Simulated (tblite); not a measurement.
Species: C7H11S (doublet state).
Cartesian coordinates in Å at the GFN2-xTB level; atoms count from 1:
```
atom  x, y, z in Å
C1     2.1006    2.3674   -1.0424
C2     1.9701    1.2169   -0.7380
C3     1.6859   -0.1753   -0.3851
S4     3.1956   -0.9081    0.3449
C5     0.4966   -0.2802    0.5626
C6    -0.8055    0.2567   -0.0447
C7    -1.8798    0.3092    1.0398
C8    -1.2786   -0.6001   -1.2166
H9     1.5292   -0.7550   -1.2981
H10    3.1749   -0.1867    1.4672
H11    0.3621   -1.3287    0.8423
H12    0.7207    0.2874    1.4703
H13   -0.6208    1.2739   -0.4061
H14   -1.5678    0.9512    1.8604
H15   -2.0720   -0.6865    1.4343
H16   -2.8089    0.7018    0.6346
H17   -0.5823   -0.5489   -2.0501
H18   -1.3856   -1.6400   -0.9128
H19   -2.2440   -0.2459   -1.5699
```

Computed with GFN2-xTB (tblite): harmonic, unscaled wavenumbers at the GFN2-xTB geometry, gas phase. Against measured fundamentals such values can be off by several per cent, at times by over 20. Modes of hydrogen on sulfur can be 10 to 20 % off. One conformer, not necessarily the lowest. Open shells enter through the occupations alone, without spin polarisation, and single modes of such species can be off by tens of per cent.

Harmonic wavenumbers (cm⁻¹): 30.0, 81.5, 123.2, 164.8, 168.0, 208.8, 230.3, 235.8, 258.9, 324.0, 343.5, 411.5, 417.3, 466.3, 697.9, 815.8, 846.4, 884.6, 948.6, 954.1, 981.8, 993.7, 1072.7, 1105.4, 1152.0, 1177.2, 1184.2, 1204.4, 1257.2, 1294.1, 1337.8, 1347.2, 1411.3, 1424.0, 1468.9, 1494.8, 1502.5, 1504.1, 1515.2, 2265.2, 2415.1, 2944.6, 2948.7, 2960.2, 2967.7, 3022.8, 3030.0, 3033.5, 3036.6, 3044.7, 3046.5.

A = 2450, B = 992.6, C = 851.2 MHz; mass 127.058 u (most abundant isotopes); point group C1, symmetry number 1; spin multiplicity 2.

Q: Zero-point energy?

A: ½Σν̃ = 33878 cm⁻¹ = 405.27 kJ/mol.

Q: Give the ideal-gas entropy at 500 K and 1 bar in the rigid-rotor, harmonic-oscillator model (classical rotation).

A: Translation 180.02, rotation 129.59, vibration 218.10, spin (R ln 2) 5.76: S = 533.5 J/(mol K).

Q: And Cp and H(500 K) − H(0)?

A: Cp = 233.88 J/(mol K), of which vibrations give 200.62 (their classical limit is 51 R = 424.0); H(500 K) − H(0) = 70.97 kJ/mol without the zero-point energy, 54.34 from vibrations.

Q: Which modes carry the vibrational entropy at 500 K?

A: 30.0 cm⁻¹: 28.68; 81.5 cm⁻¹: 20.39; 123.2 cm⁻¹: 16.98; 164.8 cm⁻¹: 14.60; 168.0 cm⁻¹: 14.44; 208.8 cm⁻¹: 12.67 J/(mol K); the other 45 give 110.34 together.

Q: What must be added to the electronic energy to get the Gibbs energy at 500 K and 1 bar?

A: ZPE + [H(500 K) − H(0)] − T·S = 405.27 + 70.97 − 266.74 = 209.50 kJ/mol.

Q: How do the functions run with temperature in this model?

A: 
```csv
T (K),S (J/(mol K)),Cp (J/(mol K)),H − H(0) (kJ/mol),G − H(0) (kJ/mol),ln q(vib)
50,253.8,54.9,2.12,-10.57,0.70
100,301.3,85.2,5.64,-24.49,1.97
298.15,431.8,163.1,30.65,-98.09,7.71
373.15,471.4,191.0,43.94,-131.97,9.78
750,641.1,297.0,137.86,-342.96,19.45
1000,732.8,339.7,217.79,-514.99,25.24
```

q(vib) and H(0) count from the zero-point level.

Hindered rotation and anharmonicity are outside this model. Other conformers, if any are populated, would add a mixing term that is left out. The structure is chiral; the term R ln 2 for an equal mix with its mirror image is left out.

Timing: the GFN2-xTB harmonic vibrations run behind this (19 atoms in its input) took 0.58 s (wall time) on one thread of Arm Neoverse V2. The host was shared with other jobs, which can slow a run.
